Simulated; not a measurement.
Exchange energies: the exact (Fock) value of the Kohn-Sham orbitals and density-functional approximations, as 100 (|E| - |E exact|)/|E exact|, negative where the magnitude is too small. Species: V8+ [Ne] 3s2 3p3; Eu [Xe] 4f7 6s2; Mn+ [Ar] 3d5 4s1. Method: non-relativistic Kohn-Sham, PBE, spin-polarised, spherical densities, point nucleus; computed with a radial shooting solver on a logarithmic mesh with Libxc functionals. Every spin shell is full or empty, so the densities are truly spherical. Functionals are evaluated on that one density, not self-consistently.

functional	V8+	Eu	Mn+
exact (hartree)	-39.5823	-230.294	-50.7862
LDA	-7.50	-4.20	-6.44
revPBE	-0.16	-0.13	-0.01
RPBE	-0.04	-0.08	+0.09
AM05	-6.59	-3.94	-5.77
APBE	+0.53	+0.43	+0.69
revTPSS	-0.58	-0.79	-0.50
SCAN	+0.25	+0.22	+0.40
Tao-Mo	-0.28	-0.69	-0.27
MVS	-0.27	+0.15	+0.03

Timing: 3 timed runs behind this took 0.12 to 0.28 s of wall time each, on one thread (processor not recorded).
